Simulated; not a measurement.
The numbers below are computed, except where a source is named.
All-electron atom: Es74+ in [Ar] 3d7 (the NIST ground configuration).

Level of theory: scalar-relativistic Kohn-Sham, LDA (Slater exchange, VWN5 correlation), spin-polarised, spherical densities, finite nucleus; open shells are filled with parallel spins first (spin-orbit coupling, left out, can overturn this in heavy ions); Fermi nuclear charge, rms radius 5.85 fm (estimated from 0.836 A^(1/3) + 0.57 fm) (a radial shooting solver on a logarithmic mesh with Libxc functionals).

Energy parts (eV):
| part | energy |
|---|---|
| total | -760134.32 |
| kinetic | 952449.58 |
| electron-nucleus | -1796338.50 |
| Hartree | 92103.55 |
| exchange-correlation | -8348.95 |

Orbitals (lengths in bohr, moments of r in powers of bohr; r(90%) holds 90 % of the orbital's charge):
orbital  occ.  eigenvalue (eV)  r(90%)      <r^2>       <r^4>      <r>
1s up       1        -144545.6  0.0228  0.0002115   1.313e-07  0.01220
1s down     1        -144545.0  0.0228  0.0002115   1.313e-07  0.01220
2s up       1        -32267.06  0.0799   0.003106  0.00001701  0.05101
2s down     1        -32249.08  0.0799   0.003104  0.00001699  0.05099
2p up       3        -27141.97  0.0794   0.002886  0.00001663  0.04850
2p down     3        -27125.71  0.0794   0.002883  0.00001660  0.04848
3s up       1        -12013.11   0.188    0.01888   0.0005311   0.1284
3s down     1        -11990.23   0.188    0.01891   0.0005327   0.1285
3p up       3        -10579.22   0.198    0.02040   0.0006387   0.1327
3p down     3        -10557.45   0.198    0.02044   0.0006410   0.1328
3d up       5        -9574.053   0.183    0.01663   0.0004637   0.1199
3d down     2        -9547.518   0.184    0.01667   0.0004663   0.1200

The highest occupied level is 3d down at -9547.5 eV. Summed over all electrons, <r^2> = 0.3008 bohr^2, which gives a Langevin (diamagnetic) susceptibility term of -0.238 x 10^-6 cm^3/mol. For comparison, the ionisation energy in NIST's Atomic Spectra Database is 9530 eV (theoretical). In exact Kohn-Sham theory the highest level is minus the ionisation energy, but local and semilocal functionals leave it too shallow, through self-interaction and a potential that decays too fast; potentials with the right tail come closer. Spin moment in Bohr magnetons: 3. The electron density at the nucleus is 1.239e+07 e/bohr^3 (large components only). The spin density at the nucleus is -357.3 e/bohr^3 (1s -82.2, 2s -740.1, 3s 465.0).

The calculation behind this took 0.14 s of wall time on one thread (processor not recorded).
